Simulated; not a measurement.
Reaction (isomerisation): `N/C([SiH3])=C\O` → `CC(=O)[SiH2]N`

Program: an electronic-structure code. Geometries: PBE0-D4/def2-TZVP. ΔE: electronic, gas phase. CCSD(T)/CBS adds triple-zeta CCSD(T) − MP2 to the extrapolated MP2 energy (def2 sets, frozen cores). Each species was taken in one conformer, which may not be the lowest.

| species | MP2/def2-TZVPP energy (Eh) |
| --- | --- |
| `N/C([SiH3])=C\O` | -499.02831 |
| `CC(=O)[SiH2]N` | -499.07147 |

(1) Work out ΔE.

Largest T1 diagnostic among the species: 0.014.

Answers

(1) ΔE = (-499.07147) − (-499.02831) = -0.04316 Eh = -1.17 eV. CCSD(T)/CBS gives -1.17 eV.

In def2-TZVPP, CCSD(T) changes the Hartree–Fock value by +0.19 eV (the triples alone add +0.04 eV) and MP2 changes it by +0.18 eV.

Wall times of runs on species here: CCSD(T)/def2-TZVPP single point (2 runs), 2.6 to 3.2 min each. They ran on 4 threads of Arm Neoverse V1 or Arm Neoverse V2. Shared hosts; development build.
